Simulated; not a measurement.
# Ligand exchange: C2H2BrF + SnHBr3 → C2H3F + SnBr4

Species: C2H2BrF `C=C(F)Br`, singlet; SnHBr3 `[Br][SnH]([Br])[Br]`, singlet; C2H3F `C=CF`, singlet; SnBr4 (stannic bromide) `[Br][Sn]([Br])([Br])[Br]`, singlet. The partners trade Br for H: C–Br and Sn–H bonds give way to C–H and Sn–Br.

Shapes, held fixed at every level: PBE0-D4/def2-TZVP. Programs: an electronic-structure code. Electronic energies: no zero-point or thermal term.

Task: Estimate ΔE of this reaction.

Result: The highest level, CCSD(T)/def2-TZVPP, gives ΔE = -149.8 kJ/mol; the levels span -160.4 to -144.8. The column of differences is taken from that level and isn't an error. No measured value is set beside it here. For atoms past krypton def2 sets carry core potentials with scalar relativity. Relativity is left out for Br unless named. Correlated rows may include outer-core shells of Br, Sn, which these sets cover unevenly. Core time is wall time times threads, on shared x86 and Arm servers, and rough.

```tsv
level	kind	ΔE (kJ/mol)	less CCSD(T)/def2-TZVPP	core time (sum over the molecules)
PBE-D4/def2-TZVPP	GGA	-144.8	+5.0	72 s
PBE0-D4/def2-TZVPP	global hybrid	-152.0	-2.2	93 s
r2SCAN0-D4/def2-TZVPP	global hybrid	-155.2	-5.4	2.5 min
wB97X-V/def2-TZVPP	range-separated hybrid	-150.3	-0.5	3.4 min
MP2/def2-TZVPP	perturbation theory	-154.6	-4.8	–
CCSD(T)/def2-SVP	coupled cluster or CI	-157.6	-7.8	3.8 min
CCSD/def2-SVP	coupled cluster or CI	-160.4	-10.6	–
CCSD(T)/def2-TZVPP	coupled cluster or CI	-149.8	0.0	25 min
```

Cost: 27 timed runs behind this (inputs of 5 to 6 atoms) took 0.65 s to 6 min of wall time each (median 12 s), on 2 to 4 threads of AMD EPYC 7R13 or Intel Xeon at 2.5 GHz (where recorded), plus one NVIDIA H100 GPU for 4 of the runs. Some hosts and some GPUs were shared, and the program was a development build.
